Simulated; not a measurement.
Consider the redistribution: `[AlH2][CH]1N[SiH2]1` + `N/C(O)=N\[SiH3]` → `N/C(O)=[N]\[AlH2]` + `[SiH3]C1N[SiH2]1`.

Calculated with an electronic-structure code (gas phase, PBE0-D4/def2-TZVP geometries, no zero-point term in ΔE). CCSD(T)/CBS adds triple-zeta CCSD(T) − MP2 to the extrapolated MP2 energy (def2 sets, frozen cores). Double bonds are as drawn, so ΔE can hold a change between cis and trans. Functionals use def2-TZVPP. One conformer a species, not always the lowest.

| level | ΔE (kJ/mol) |
| --- | --- |
| PBE0-D4 | -38.4 |
| r2SCAN | -40.0 |
| CCSD/def2-TZVPP | -40.2 |
| CCSD/CBS(def2) | -39.2 |

Task: What does CCSD(T)/CBS give? (An estimate is asked.)

Result: the program gave: -38.2 kJ/mol. The listed levels differ from it by -0.2, -1.8, -2.0, -1.0 kJ/mol.

Largest T1 diagnostic among the species: 0.014.

CCSD(T)/CBS has its own doubt, a few kJ/mol and more with outer-core shells, so smaller differences from it don't rank the levels.

Wall-clock times of runs on species here: PBE0-D4/def2-TZVP vibrational analysis (2 runs), 2.8 to 2.9 min each. They ran on 2 threads of AMD EPYC 7B13 or Arm Neoverse V2. Shared hosts; development build.
